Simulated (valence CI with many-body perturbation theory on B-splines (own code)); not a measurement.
## Fr23+: one-electron terms

Level of theory: configuration interaction combined with many-body perturbation theory (CI+MBPT): four valence electrons over a frozen Dirac-Fock core [Kr] 4d10 4f14, a basis of 11 s, 11 p, 10 d, 8 f, 5 g, 2 h functions for each j, with the one-electron correlation potential Σ1, the two-electron term Σ2, the three-electron term Σ3, Breit, model QED; selected CI, second order for the rest, scaled by the run's own slope (own B-spline code, finite nucleus).

No measured spectrum was set against this ion. As an estimate, levels hold to about 250 cm⁻¹ or 0.2 % of their energy and the worst to 1 %, as in measured heavy ions of charge 2 to 7. The list stops below the first excitations out of the core.

These are the spectroscopic orbitals of the CI (the correlating ones are not listed), shaped by the core and the other valence electrons. h is the expectation value of the core's Dirac-Fock operator, without the valence repulsion; Σ1 is computed up to l = 3 at one energy for each symmetry, that of its lowest orbital but kept below the first core excitation, so for empty shells it is not the orbital's own correlation shift; Breit and QED include the response of the core.

```tsv
Orbital	h (hartree)	Σ1 (cm⁻¹)	Breit (cm⁻¹)	QED (cm⁻¹)	⟨r⟩ (bohr)
5s1/2	-30.285	-24140	5519	4657	0.7011
6s1/2	-17.965	-7647	2358	1983	1.189
7s1/2	-11.952	-3541	1210	1032	1.802
8s1/2	-8.5365	-1981	717	612	2.536
9s1/2	-6.4047	-1232	460	393	3.395
10s1/2	-4.9836	-822	313	268	4.379
5p1/2	-28.149	-23444	8376	397	0.7226
6p1/2	-16.928	-7467	3575	167	1.234
7p1/2	-11.375	-3561	1884	89.7	1.864
8p1/2	-8.1823	-2023	1133	54.0	2.618
9p1/2	-6.1719	-1271	735	35.0	3.496
10p1/2	-4.8225	-854	504	24.1	4.499
5p3/2	-26.325	-18464	4268	666	0.7765
6p3/2	-16.091	-6290	1890	294	1.301
7p3/2	-10.914	-3086	1152	160	1.946
8p3/2	-7.9006	-1781	700	97.2	2.714
9p3/2	-5.987	-1130	458	63.6	3.607
10p3/2	-4.6945	-765	316	43.9	4.624
5d3/2	-22.958	-14808	2862	-187	0.8272
6d3/2	-14.421	-5509	1335	-86.9	1.392
7d3/2	-9.9632	-2854	755	-49.0	2.073
8d3/2	-7.3074	-1700	470	-30.4	2.877
9d3/2	-5.5918	-1103	313	-20.2	3.807
5d5/2	-22.616	-13920	1783	-26.0	0.8421
6d5/2	-14.255	-5261	832	-12.2	1.410
7d5/2	-9.8689	-2740	481	-6.8	2.094
8d5/2	-7.2483	-1636	300	-4.2	2.902
9d5/2	-5.5523	-1063	199	-2.8	3.835
5f5/2	-18.551	-9842	569	-134	0.9329
6f5/2	-12.235	-4424	315	-70.2	1.550
7f5/2	-8.704	-2471	191	-41.7	2.286
8f5/2	-6.5132	-1537	125	-26.8	3.146
5f7/2	-18.469	-9604	125	-81.6	0.9384
6f7/2	-12.192	-4326	68.1	-43.2	1.556
7f7/2	-8.679	-2415	42.2	-25.7	2.293
8f7/2	-6.4972	-1502	27.3	-16.6	3.154
5g7/2	-14.983		54.5	-8.5	1.037
6g7/2	-10.443		34.2	-8.7	1.694
7g7/2	-7.6585		20.1	-6.9	2.481
5g9/2	-14.981		-49.5	-0.9	1.038
6g9/2	-10.44		-48.3	-3.7	1.695
7g9/2	-7.6562		-36.6	-3.4	2.482
6h9/2	-10.037				1.608
6h11/2	-10.035				1.608
```

Among the shells of the start configuration 5s2 5p2, Σ1 is largest in size for 5s1/2, where it is 0.36 % of h.

Lowest root of each symmetry, sizes in configuration state functions:

| J | Parity | Roots | Reference | Variational | Second order | Change by selected CI (cm⁻¹) | Change by second order (cm⁻¹) |
| --- | --- | --- | --- | --- | --- | --- | --- |
| 0 | even | 2 | 55 | 5263 | 57703 | -4407 | -5 |
| 1 | even | 1 | 123 | 8626 | 132752 | -3491 | -13 |
| 2 | even | 2 | 169 | 13872 | 234054 | -4022 | -17 |
| 1 | odd | 2 | 107 | 16707 | 195994 | -5695 | -14 |
| 2 | odd | 2 | 130 | 19011 | 201646 | -4144 | -20 |

Time and hardware: the calculation behind this took 1.9 min of wall time on one thread of Arm Neoverse V1. The host was shared, so the time is rough.
